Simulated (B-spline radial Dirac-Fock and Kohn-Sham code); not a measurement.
## Relativistic shifts of the levels of Pu⁵³⁺

System: Pu⁵³⁺ in the configuration [Kr] 4d5.

Both columns are ΔSCF binding energies of the configuration average from a B-spline atomic structure program: non-relativistic Hartree-Fock with a point nucleus, and Dirac-Fock with a finite nucleus and the Coulomb interaction alone, averaged over the two j levels with weights 2j+1.

```tsv
shell	Hartree-Fock (eV)	Dirac-Fock (eV)	shift (eV)	shift (%)
1s	108450.9	125408.4	+16957.54	+15.64
2s	21324.9	26049.4	+4724.50	+22.15
2p	20712.4	22363.8	+1651.32	+7.97
3s	7424.3	8699.0	+1274.72	+17.17
3p	7133.1	7642.0	+508.86	+7.13
3d	6601.7	6600.2	-1.48	-0.02
4s	3535.5	3975.8	+440.30	+12.45
4p	3393.6	3579.5	+185.84	+5.48
4d	3158.1	3176.2	+18.12	+0.57
```

Relativity binds 1s, 2s, 2p, 3s, 3p, 4s, 4p, 4d more strongly, among those listed most of all 2s in relative terms, and 3d more weakly, because the contracted s and p shells screen the nucleus better.

Values without a named source are computed, but for edge energies of neutral atoms, which are taken from tables.
